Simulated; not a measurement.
Reactions of ClF₂GeHS, SMILES `[F][Ge]([F])([SH])[Cl]`.

Isolated molecules relaxed with PBE0-D4/def2-TZVP; ΔE leaves out vibrations. CBS: MP2 limit from def2 TZ/QZ plus the TZ coupled-cluster correction, frozen cores. This one scheme is used for every species, atoms too. DFT in def2-TZVPP. No spin–orbit coupling; open shells (•) take unrestricted orbitals. Spin–orbit coupling would lower the free atoms: a little for Cl, F, S; clearly for Ge. Bonds to Br, Ge, Se are less sure, by a few kJ/mol each and by 10 to 20 or more in all where they break to atoms, as the def2 sets lack core-valence functions. Scalar relativity is left out up to krypton. One conformer a species, not always the lowest.

```json
{"reaction": "`[F][Ge]([F])([SH])[Cl]` + `[SiH3]C1BO1` → `[F][Ge]([F])([SiH3])[Cl]` + `SC1BO1`", "B2PLYP (kcal/mol)": "12.2", "ωB97X-V (kcal/mol)": "12.1", "ωB97M-V (kcal/mol)": "12.7"}
{"reaction": "`[F][Ge]([F])([SH])[Cl]` + HCl → `[F][Ge]([SH])([Cl])[Cl]` + H–F", "B2PLYP (kcal/mol)": "-0.9", "ωB97X-V (kcal/mol)": "-0.9", "ωB97M-V (kcal/mol)": "-1.7"}
{"reaction": "`[F][Ge]([F])([SH])[Cl]` + H₂ → `[F][GeH]([F])[Cl]` + H₂S", "B2PLYP (kcal/mol)": "5.1", "ωB97X-V (kcal/mol)": "5.4", "ωB97M-V (kcal/mol)": "5.8"}
{"reaction": "`[F][Ge]([F])([SH])[Cl]` + H₂ → `[F][GeH]([SH])[Cl]` + H–F", "B2PLYP (kcal/mol)": "10.2", "ωB97X-V (kcal/mol)": "10.5", "ωB97M-V (kcal/mol)": "10.1"}
{"reaction": "`[F][Ge]([F])([SH])[Cl]` → Cl• + 2 F• + Ge• + H• + S•", "B2PLYP (kcal/mol)": "460.5", "ωB97X-V (kcal/mol)": "474.2", "ωB97M-V (kcal/mol)": "469.9"}
{"reaction": "`[F][Ge]([F])([SH])[Cl]` + H₂Se → `[F][Ge]([F])([Cl])[SeH]` + H₂S", "B2PLYP (kcal/mol)": "-2.7", "ωB97X-V (kcal/mol)": "-2.4", "ωB97M-V (kcal/mol)": "-2.5"}
{"reaction": "`[F][Ge]([F])([SH])[Cl]` + H–F → `[F][Ge]([F])([F])[SH]` + HCl", "B2PLYP (kcal/mol)": "0.7", "ωB97X-V (kcal/mol)": "0.8", "ωB97M-V (kcal/mol)": "1.5"}
{"reaction": "`[F][Ge]([F])([SH])[Cl]` + `F[Si](F)(S)S` → `[F][Ge]([F])([SH])[SH]` + `F[Si](F)(S)Cl`", "B2PLYP (kcal/mol)": "-4.4", "ωB97X-V (kcal/mol)": "-4.1", "ωB97M-V (kcal/mol)": "-4.4"}
{"reaction": "`[F][Ge]([F])([SH])[Cl]` + SiH₄ → `[F][Ge]([SiH3])([SH])[Cl]` + H–F", "B2PLYP (kcal/mol)": "11.0", "ωB97X-V (kcal/mol)": "10.9", "ωB97M-V (kcal/mol)": "10.2"}
{"reaction": "`[F][Ge]([F])([SH])[Cl]` + HBr → `[F][Ge]([F])([Cl])[Br]` + H₂S", "B2PLYP (kcal/mol)": "-5.6", "ωB97X-V (kcal/mol)": "-5.5", "ωB97M-V (kcal/mol)": "-5.4"}
```

(1) Give the CCSD(T)/CBS values in the same order. (Estimate.)

Largest T1 diagnostic: 0.016, for `SC1BO1`.

## Answers

(1) Computed: 12.5, -2.8, 6.0, 8.5, 472.2, -2.8, 2.5, -4.8, 7.5, -5.2 kcal/mol.

Wall times of runs on species here (2 to 9 atoms): PBE0-D4/def2-TZVPP single point (21 runs), 0.05 to 6 s each; wB97X-V/def2-TZVPP single point (21 runs), 0.15 to 13 s each; B97M-V/def2-TZVPP single point (20 runs), 0.15 to 12 s each; PBE0-D4/def2-TZVP relaxation (21 runs), 0.15 to 51 s each; CCSD(T)/def2-TZVPP single point (21 runs), 0.1 s to 5.1 min each; PBE0-D4/def2-TZVP vibrational analysis (20 runs), 0.15 s to 2.2 min each. They ran on 2 to 4 threads of various AMD EPYC and Arm Neoverse processors (where recorded). Some hosts were shared, and the program was a development build.
